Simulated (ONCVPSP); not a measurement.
# Transferability test, ONCV potential for Md

ONCVPSP 4.0.1 input, shortened (lines: element, Z, core and valence counts, functional; n l f; lmax; l rc ep ncon nbas qcut; lloc lpopt rc5 dvloc0; l nproj debl; icmod fcfact rcfact), PBE, scalar-relativistic:

```
  Md 101.00   13    5        4      upf
    1    0    2.00
    2    0    2.00
    2    1    6.00
    3    0    2.00
    3    1    6.00
    3    2   10.00
    4    0    2.00
    4    1    6.00
    4    2   10.00
    4    3   14.00
    5    0    2.00
    5    1    6.00
    5    2   10.00
    5    3   13.00
    6    0    2.00
    6    1    6.00
    6    2    1.00
    7    0    1.00
    3
    0    2.35    0.00    4    8    4.90
    1    2.55    0.00    4    7    6.10
    2    4.00    0.00    3    8    3.40
    3    1.78    0.00    5   10   11.90
    3    5    1.78    0.00
    0    2    3.30
    1    2    3.10
    2    2    2.90
    3    0    3.00
    3    4.50    1.35
```

Energies are relative to the spin-unpolarised reference configuration 5f13 6s2 6p6 6d1 7s1; without spin polarisation the order of configurations can differ from experiment. Not all tests gave a result: 1 of 4 tests not solved or not reliable.

```tsv
valence configuration	charge	ΔE all-electron (eV)	error AE − PS (meV)
5f13 6s2 6p6 6d0 7s2	0	-3.702	+4.8
5f13 6s2 6p6 6d0 7s1	+1	3.107	+13
5f14 6s2 6p6 6d0 7s0	+1	2.425	-98
```

Levels in the configuration 5f14 6s2 6p6 6d0 7s0:

```json
{"level": "5f", "all-electron (eV)": "-6.969", "pseudo (eV)": "-6.902"}
{"level": "6s", "all-electron (eV)": "-63.919", "pseudo (eV)": "-63.560"}
{"level": "6p", "all-electron (eV)": "-28.067", "pseudo (eV)": "-27.884"}
```

Note: ghosts flagged at negative energy: s at -107.4 eV; GHOST(+) flagged for p at 32.0 eV, d at 44.8 eV. A true bound ghost makes a file unfit for plane-wave use.

Time and hardware: the ONCVPSP run behind this needed 5.4 s on one thread (processor not recorded).
